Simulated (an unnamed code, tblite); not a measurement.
Forces on Au(tfac)(C3H6) (C8H10AuF3O2) at its PBE-D4/def2-SVP geometry. Charge 0, multiplicity 1.

In the def2 sets Au takes a core potential; there is no spin–orbit coupling. The xTB rows come from tblite.

GFN1-xTB (tblite), largest force 1.81 eV/Å:

```xyz
24
positions Å, forces eV/Å
Au    0.263   -1.184   -0.234    0.217   -0.536   -0.426
O     0.917    0.901   -0.276   -0.741    1.341    0.970
C     0.440    1.891    0.371    0.382   -0.974   -0.582
C     1.119    3.227    0.143    0.067    0.421    0.076
C    -0.656    1.847    1.273   -0.137   -0.247    0.056
C    -1.393    0.700    1.598    0.438   -0.675   -0.526
C    -2.553    0.908    2.606   -0.246    0.028    0.207
F    -3.463    1.784    2.111    0.423   -0.407    0.300
F    -2.088    1.426    3.770   -0.282   -0.226   -0.555
F    -3.186   -0.240    2.883    0.224    0.621   -0.049
O    -1.258   -0.497    1.189   -0.107    1.610    0.506
H     1.919    3.118   -0.613   -0.416    0.045    0.385
H     1.558    3.603    1.090   -0.225   -0.280   -0.505
H     0.386    3.986   -0.198    0.370   -0.473    0.144
H    -0.952    2.789    1.755    0.122   -0.480   -0.224
C     0.300   -3.208   -0.761    0.054    0.246   -0.153
C     1.334   -2.515   -1.476   -0.125   -0.156    0.698
C     1.263   -2.210   -2.954   -0.038   -0.045   -0.424
H    -0.625   -3.507   -1.286    0.730    0.087    0.319
H     0.550   -3.818    0.124   -0.096    0.319   -0.742
H     2.360   -2.587   -1.069   -0.607   -0.081   -0.349
H     1.785   -1.263   -3.199   -0.261   -0.489    0.222
H     1.763   -3.018   -3.532   -0.276    0.409    0.395
H     0.217   -2.133   -3.313    0.530   -0.059    0.256
```

GFN2-xTB (tblite), largest force 1.44 eV/Å:

```
Au 0.122 -0.392 -0.257
O -0.511 1.139 0.720
C 0.279 -0.846 -0.464
C -0.004 0.384 0.120
C -0.280 -0.170 0.192
C 0.669 -0.247 -0.605
C 0.259 0.034 -0.202
F 0.221 -0.331 0.383
F -0.391 -0.178 -0.357
F 0.109 0.561 0.033
O -0.206 0.999 0.422
H -0.463 0.038 0.429
H -0.257 -0.289 -0.546
H 0.403 -0.507 0.175
H 0.176 -0.569 -0.291
C 0.444 0.404 -0.364
C -0.513 -0.446 0.723
C -0.048 0.027 -0.336
H 0.749 0.169 0.334
H -0.147 0.417 -0.705
H -0.637 -0.018 -0.332
H -0.303 -0.556 0.229
H -0.278 0.439 0.411
H 0.606 -0.063 0.289
```

r2SCAN-D4/def2-TZVP (unnamed code), largest force 0.67 eV/Å:

```
Au 0.024 0.010 -0.096
O -0.281 0.378 0.353
C -0.077 -0.305 -0.051
C 0.131 0.220 -0.042
C -0.086 -0.036 0.072
C 0.377 -0.160 -0.334
C 0.068 -0.066 -0.071
F 0.172 -0.234 0.207
F -0.214 -0.138 -0.260
F 0.148 0.430 -0.027
O -0.022 0.641 0.184
H -0.401 0.047 0.375
H -0.216 -0.195 -0.437
H 0.330 -0.379 0.167
H 0.139 -0.470 -0.236
C -0.015 -0.090 -0.026
C 0.104 -0.156 0.307
C -0.045 0.097 -0.306
H 0.505 0.179 0.256
H -0.113 0.342 -0.476
H -0.536 0.023 -0.204
H -0.253 -0.455 0.141
H -0.233 0.360 0.295
H 0.494 -0.043 0.207
```

Wall times with 24 atoms in the input: r2SCAN-D4/def2-TZVP single point in the unnamed code, 33 s on 6 threads, on Intel Xeon at 2.5 GHz. The hosts were shared, and the unnamed code was a development build.
